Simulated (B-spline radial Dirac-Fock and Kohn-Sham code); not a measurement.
Cm³⁺: non-radiative channels of the M2 vacancy

System: the Cm³⁺ ion in the configuration [Rn] 5f7.

Level of theory: a relativistic independent-particle model: LDA orbitals of the hole state, radiative multipoles to third order, Auger rates from the Coulomb interaction with a continuum orbital, Dirac-Fock energies; a radial atomic solver. Kinetic energies are configuration averages from the vacuum level; the two-hole energies are estimated from single-hole states.

```
transition  kinetic energy (eV)  width (meV)  share (%)
   M2-M4N2                123.1          848        5.6
   M2-M3N5                147.8          304        2.0
   M2-M5N2                337.5          950        6.2
   M2-M4N3                423.4          506        3.3
   M2-M3N6                528.0          476        3.1
   M2-M3N7                543.6          376        2.5
   M2-M4N4                713.0          275        1.8
   M2-M4N5                765.9          480        3.1
   M2-M4N6               1149.8         2690       17.6
   M2-M4N7               1162.2         4250       27.8
   M2-M4O1               1268.2          209        1.4
   M2-M4O2               1344.0          173        1.1
   M2-M4O7               1667.2          183        1.2
   M2-N2N5               3492.1          249        1.6
   M2-N2N7               3887.0          168        1.1
   M2-N6N7               4908.5          177        1.2
```

Coster-Kronig rates are the weakest part of this model and often come out 1.5 to 2.5 times too large. The listed channels hold 81 % of the non-radiative rate. Summed by principal shells, of 15.3 eV in all: MMN 77.3 %, MMO 9.6 %, MNN 9.0 %, MNO 2.6 %, MMP 1.0 %, MNP 0.3 %.

Values without a named source are computed, but for edge energies of neutral atoms, which are taken from tables.
